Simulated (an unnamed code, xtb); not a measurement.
PBE-D3(BJ) against PBE0-D3(BJ) for C4H7Cl (SMILES CC/C=C\Cl), multiplicity 1. Each level is taken at its own relaxed geometries (xtb for GFN2-xTB; the unnamed code for the rest; where no basis is named, def2-TZVP; DFT functionals carry a dispersion term only where D3 is named).

The structure compared is the lowest at PBE0-D3(BJ) among those that both levels reach and that pass the checks made (modes over 15 cm⁻¹, clear bonding, no singlet with degenerate open orbitals and, where defined, T1 under 0.022 for singlets or 0.03 for open shells and <S²> within 0.1 of the pure value). Its geometry at PBE0-D3(BJ):

```xyz
12

C     -1.6238    -0.0292     0.2142
C     -0.3663     0.3055    -0.5812
C      0.8408     0.3781     0.2863
C      1.9276    -0.3757     0.2238
Cl     2.1769    -1.6285    -0.9373
H     -1.5351    -1.0104     0.6852
H     -2.5025    -0.0410    -0.4339
H     -1.8000     0.7053     1.0044
H     -0.5011     1.2742    -1.0765
H     -0.2106    -0.4334    -1.3695
H      0.8325     1.1216     1.0809
H      2.7616    -0.2664     0.9036
```
Charge 0, spin multiplicity 1.

```csv
quantity,GFN2-xTB,PBE-D3(BJ),PBE0-D3(BJ),PBE-D3(BJ) − PBE0-D3(BJ)
mean Cl–C bond (Å),1.725,1.740,1.726,+0.014
shortest C–C bond (Å),1.322,1.335,1.324,+0.011
longest C–C bond (Å),1.528,1.535,1.525,+0.010
mean C–H bond (Å),1.087,1.098,1.091,+0.007
highest mode (cm⁻¹),3082,3141,3230,-89
harmonic zero-point energy (kcal/mol),61.35,60.81,62.79,-1.98
```

The ab initio and DFT runs are restricted. Only some starts were tried; other isomers or loose complexes may lie lower. Modes are matched by rank, not by symmetry. 

PBE0-D3(BJ) is itself an approximate functional, so these are differences between two approximations. Differences are taken before rounding.
Bonds are judged by distance (1.2 times the sum of covalent radii, 1.32 for bridging hydrogen, 1.5 where pieces are held stiffly; atoms across a flat four-ring of two O, N, S or halogen bridges, and doubly bridged s-block atoms, are not joined).
